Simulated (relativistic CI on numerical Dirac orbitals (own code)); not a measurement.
## Level scheme of Cn

Computed by Dirac-Coulomb-Breit CI, orbitals from a KLI potential per configuration, a model potential for QED, valence Slater integrals scaled by 0.85, P86 correlation energy added to each configuration (own radial code, finite nucleus).

Configuration list (outside the closed core [Rn] 5f14): 6d¹⁰7s², 6d¹⁰7s7p, 6d¹⁰7s7d, 6d⁹7s²7p, 6d⁹7s²8s, 6d¹⁰7s8s, 6d¹⁰7s8p, 6d⁹7s²8p, 6d⁹7s²9s, 6d⁹7s²7d, 6d⁹7s²6f, 6d⁹7s²9p, 6d⁹7s²8d, 6d⁹7s²10s, 6d¹⁰7s9s, 6d⁹7s²5g, 6d⁹7s²7f, 6d⁹7s²10p, 6d⁹7s²9d, 6d⁹7s²10d, 6d¹⁰7s6f, 6d¹⁰7s9p, 6d¹⁰7s8d, 6d¹⁰7s10s, 6d¹⁰7s5g, 6d¹⁰7s7f, 6d¹⁰7s10p, 6d¹⁰7s9d, 6d¹⁰7s10d, 6d¹⁰7p², 6d⁹7p³, 6d⁹7p²8s, 6d¹⁰7d², 6d⁹7p7d², 6d⁹7d²8s. Double excitations out of closed p, d and f shells are left out; levels of such configurations are missing from the list, as are those of other unlisted configurations, and high levels can miss mixing partners. These lack a partner that the ground configuration has and come out too high: 6d⁹7s²8p, 6d⁹7s²9s, 6d⁹7s²7d, 6d⁹7s²6f, 6d⁹7s²9p.

| No. | Configuration | Term | J | E (cm⁻¹) | % | Landé g |
| --- | --- | --- | --- | --- | --- | --- |
| 1 | 6d¹⁰7s² | ¹S | 0 | 0.0 | 98 |  |
| 2 | 6d⁹7s²7p | ³P° | 2 | 33579.7 | 61 | 1.346 |
| 3 | 6d⁹7s²7p | ³F° | 3 | 36251.2 | 48 | 1.102 |
| 4 | 6d¹⁰7s7p | ³P° | 0 | 44058.1 | 97 |  |
| 5 | 6d¹⁰7s7p | ³P° | 1 | 47049.1 | 68 | 1.372 |
| 6 | 6d⁹7s²7p | ³F° | 4 | 55130.5 | 99 | 1.250 |
| 7 | 6d⁹7s²7p | ³F° | 2 | 55162.2 | 46 | 1.010 |
| 8 | 6d⁹7s²7p | ¹P° | 1 | 57112.4 | 38 | 1.144 |
| 9 | 6d⁹7s²7p | ¹D° | 2 | 57890.0 | 57 | 0.911 |
| 10 | 6d⁹7s²7p | ³D° | 3 | 58077.6 | 73 | 1.246 |
| 11 | 6d⁹7s²7p | ¹P° | 1 | 64819.6 | 32 | 0.981 |
| 12 | 6d¹⁰7s7p | ³P° | 2 | 67356.0 | 93 | 1.487 |
| 13 | 6d⁹7s²8s | ³D | 3 | 69398.3 | 98 | 1.334 |
| 14 | 6d⁹7s²8s | ¹D | 2 | 69622.0 | 58 | 1.068 |
| 15 | 6d¹⁰7s7p | ¹P° | 1 | 76172.8 | 57 | 1.011 |
| 16 | 6d⁹7s²7p | ³P° | 0 | 77498.6 | 96 |  |
| 17 | 6d¹⁰7s8s | ³S | 1 | 78252.7 | 95 | 1.993 |
| 18 | 6d⁹7s²8p | ³F° | 3 | 78614.4 | 37 | 1.099 |
| 19 | 6d⁹7s²8p | ³P° | 2 | 78650.5 | 56 | 1.326 |
| 20 | 6d⁹7s²7p | ³D° | 1 | 79415.9 | 44 | 0.991 |
| 21 | 6d⁹7s²7p | ³F° | 3 | 79439.2 | 40 | 1.072 |
| 22 | 6d¹⁰7s8s | ¹S | 0 | 79725.2 | 98 |  |
| 23 | 6d⁹7s²7p | ³D° | 2 | 80838.3 | 51 | 1.076 |
| 24 | 6d⁹7s²8p | ³F° | 4 | 81253.4 | 100 | 1.250 |
| 25 | 6d⁹7s²8p | ¹D° | 2 | 81578.7 | 45 | 1.179 |
| 26 | 6d⁹7s²8p | ³D° | 3 | 81801.0 | 74 | 1.248 |
| 27 | 6d⁹7s²7d | ³S | 1 | 81847.2 | 51 | 1.735 |
| 28 | 6d⁹7s²7d | ¹G | 4 | 81954.4 | 52 | 1.026 |
| 29 | 6d⁹7s²7d | ³P | 2 | 82003.3 | 61 | 1.358 |
| 30 | 6d⁹7s²7d | ¹P | 1 | 82023.6 | 58 | 0.980 |

Energies count from the lowest computed level; ° marks odd parity.

The mean weight of the leading LS term, summed over parents, in these 30 levels is 66 %, and that of the leading jj configuration (from the same eigenvectors) 88 %, so jj coupling describes them better and the LS labels are nominal.

For a near-neutral ion this model can misplace configurations by up to about 10,000 cm⁻¹ (more where the count of f electrons changes) and terms by 10 to 25 % of their spread. Rates follow the energies as ν³ (E1, M1) or ν⁵ (E2), so they and the lifetimes can be off by large factors. The fine structure of a lone outer electron comes out too small, for d and f at times inverted, and misplaced configurations move strength between like terms.

LS names give the leading component of a level, which can be under half, so a name can repeat, a term be missing and a line seem to break the LS rules.

The calculation behind this took 8 s of wall time on one thread of Arm Neoverse V1. The host was shared with other jobs, which can slow a run.
